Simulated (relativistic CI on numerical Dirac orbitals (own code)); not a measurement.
Computed by Dirac-Coulomb-Breit CI, orbitals from a KLI potential per configuration, model QED (radiative potential, 1s self-energy scaled to tabulated hydrogen-like ionisation energies), unscaled Slater integrals (own radial code, finite nucleus).

CI space (outside the closed core [Ar]): 3d10 4s, 3d10 4p, 3d10 4d, 3d10 4f, 3d10 5s, 3d10 5p, 3d10 5d, 3d10 5f, 3d10 5g, 3d9 4p2, 3d10 6s, 3d9 4s2, 3d8 4s 4p2, 3d10 6p, 3d9 4p 4d, 3d10 6d, 3d10 6f, 3d9 4p 4f, 3d9 4s 4p, 3d8 4s 4d2, 3d9 4d2, 3d10 7s, 3d9 4d 4f, 3d8 4s 4f2, 3d9 4s 4d, 3d9 4f2, 3d10 8s, 3d9 4s 4f, 3d8 4s2 4p, 3d9 4s 5s, 3d8 4s2 4d, 3d9 4s 5p, 3d8 4s2 4f, 3d9 4s 5d, 3d8 4s 4p 4d, 3d9 4s 5f. Levels of other configurations are missing.

At this charge energies of transitions that change n are usually good to better than 1 %, and those within a shell (Δn = 0) to a few per cent.

Outline of the computed level scheme of Ra LX. Lowest level of each configuration: 3d10 4s 2S_1/2 at 0.00 eV; 3d10 4p 2P°_1/2 at 136.64 eV; 3d10 4d 2D_3/2 at 589.10 eV; 3d10 4f 2F°_5/2 at 850.87 eV; 3d10 5s 2S_1/2 at 1607.56 eV; 3d10 5p 2P°_1/2 at 1673.58 eV; 3d10 5d 2D_3/2 at 1889.80 eV; 3d10 5f 2F°_5/2 at 2009.10 eV; 3d10 5g 2G_7/2 at 2068.11 eV.

Some strong electric-dipole decays among the lowest 16 levels: 3d10 5g 2G_9/2 → 3d10 4f 2F°_7/2 (6.0e+13 s⁻¹); 3d10 5g 2G_7/2 → 3d10 4f 2F°_5/2 (5.9e+13 s⁻¹); 3d10 5f 2F°_7/2 → 3d10 4d 2D_5/2 (3.4e+13 s⁻¹); 3d10 5f 2F°_5/2 → 3d10 4d 2D_3/2 (3.1e+13 s⁻¹); 3d10 5s 2S_1/2 → 3d10 4p 2P°_3/2 (2.1e+13 s⁻¹); 3d10 5d 2D_5/2 → 3d10 4p 2P°_3/2 (1.7e+13 s⁻¹); 3d10 5p 2P°_1/2 → 3d10 4s 2S_1/2 (1.4e+13 s⁻¹); 3d10 5p 2P°_1/2 → 3d10 4d 2D_3/2 (1.1e+13 s⁻¹).

LS names give the leading component of a level, which can be under half, so a name can repeat, a term be missing and a line seem to break the LS rules.

The calculation behind this took 4.7 s (wall time) on one thread (processor not recorded).
